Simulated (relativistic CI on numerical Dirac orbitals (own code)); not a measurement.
**Energy levels of U I**

Method of calculation: Dirac-Coulomb-Breit CI, separate exchange-only KLI orbitals for each configuration, a model potential for QED, valence Slater integrals scaled by 0.85, P86 correlation energy added to each configuration (own radial code, finite nucleus).

CI space (outside the closed core [Rn]): 5f³6d7s², 5f²6d²7s², 5f³7s²7p, 5f6d³7s², 5f⁴7s², 5f²6d7s²7p, 5f³7s²6f, 5f³7s²8s, 5f³7s²9s, 5f²7s²8s², 5f6d7s²8s², 5f²7s²7p², 5f³7s8s². Levels of other configurations are missing.

```
No.   Configuration  Term  J  E (eV)   %  Landé g
  1      5f³(4I°)6d   ⁵L°  6  0.0000  79    0.748
  2      5f³(4I°)6d   ⁵K°  5  0.1145  75    0.712
  3      5f³(4I°)6d   ⁵L°  7  0.4406  87    0.924
  4      5f³(4I°)6d   ⁵K°  6  0.5207  87    0.917
  5      5f³(4I°)6d   ⁵H°  3  0.6863  57    0.634
  6      5f³(4I°)6d   ³I°  5  0.8155  44    0.892
  7      5f³(4I°)6d   ⁵I°  4  0.8312  74    0.650
  8      5f³(4I°)6d   ³H°  4  0.8950  41    0.869
  9      5f³(4I°)6d   ⁵L°  8  0.8984  94    1.044
 10      5f³(4I°)6d   ⁵K°  7  0.9065  85    1.043
 11      5f³(4I°)6d   ³K°  6  0.9243  30    0.949
 12  5f²(3H)6d²(3F)    ⁵L  6  0.9636  75    0.754
 13      5f³(4F°)6d   ³P°  0  1.0091  57         
 14      5f³(4I°)6d   ⁵G°  2  1.0588  79    0.403
 15      5f³(4I°)6d   ⁵G°  3  1.0657  39    0.847
 16  5f²(3H)6d²(3F)    ⁵I  4  1.0948  43    0.664
 17      5f³(4F°)6d   ⁵H°  4  1.1714  39    0.932
 18  5f²(3F)6d²(3F)    ⁵I  4  1.1748  44    0.676
 19      5f³(4I°)6d   ⁵I°  5  1.2144  75    0.921
 20      5f³(4I°)6d   ⁵K°  8  1.2876  83    1.131
 21      5f³(4I°)6d   ⁵L°  9  1.3458  96    1.129
 22      5f³(4I°)6d   ³L°  7  1.3504  51    0.962
 23      5f³(4I°)6d   ⁵H°  5  1.3644  61    1.026
 24      5f³(4F°)6d   ⁵G°  2  1.4003  54    0.577
 25      5f³(4I°)6d   ³I°  6  1.4016  26    1.027
 26      5f³(4F°)6d   ⁵D°  1  1.4023  67    1.491
 27  5f²(3H)6d²(3F)    ⁵K  5  1.4067  44    0.728
 28  5f²(3H)6d²(3F)    ⁵L  7  1.4152  86    0.924
 29      5f³(4S°)6d   ⁵D°  3  1.4381  25    1.132
 30  5f²(3H)6d²(3F)    ⁵I  5  1.4510  43    0.901
 31      5f³(4F°)6d   ⁵D°  2  1.4964  52    1.227
 32      5f³(2G°)6d   ³I°  5  1.5044  51    0.944
 33      5f³(4I°)6d   ⁵G°  4  1.5071  55    1.046
 34      5f³(4I°)6d   ⁵I°  6  1.5498  56    1.060
 35  5f²(3F)6d²(3F)    ⁵I  5  1.5692  60    0.926
 36      5f³(4I°)6d   ³K°  7  1.5778  29    1.034
 37      5f³(4F°)6d   ⁵H°  3  1.5831  56    0.699
 38  5f²(3H)6d²(3F)    ³K  6  1.6132  33    0.910
 39      5f³(4G°)6d   ⁵I°  4  1.6209  57    0.744
 40      5f³(4I°)6d   ³H°  5  1.6434  33    1.080
 41      5f³(4I°)6d   ⁵K°  9  1.6539  76    1.194
 42      5f³(4F°)6d   ⁵G°  3  1.6664  38    0.912
 43      5f³(4I°)6d   ³I°  6  1.7068  34    1.093
 44  5f²(3H)6d²(3F)    ⁵I  6  1.7132  27    1.003
 45      5f³(4F°)6d   ⁵G°  3  1.7242  63    0.895
```

Energies count from the lowest computed level; ° marks odd parity. Percentages are summed over parent terms; the parents shown are those of the largest component, closed shells are left out there.

The mean weight of the leading LS term, summed over parents, in these 45 levels is 57 %, and that of the leading jj configuration (from the same eigenvectors) 53 %.

For a near-neutral ion this model can misplace configurations by up to about 10,000 cm⁻¹ (more where the count of f electrons changes) and terms by 10 to 25 % of their spread. Rates follow the energies as ν³ (E1, M1) or ν⁵ (E2), so they and the lifetimes can be off by large factors. The fine structure of a lone outer electron comes out too small, for d and f at times inverted, and misplaced configurations move strength between like terms.

LS names give the leading component of a level, which can be under half, so a name can repeat, a term be missing and a line seem to break the LS rules.

Time and hardware: the run behind this took 3.6 s of wall time on one thread (processor not recorded).
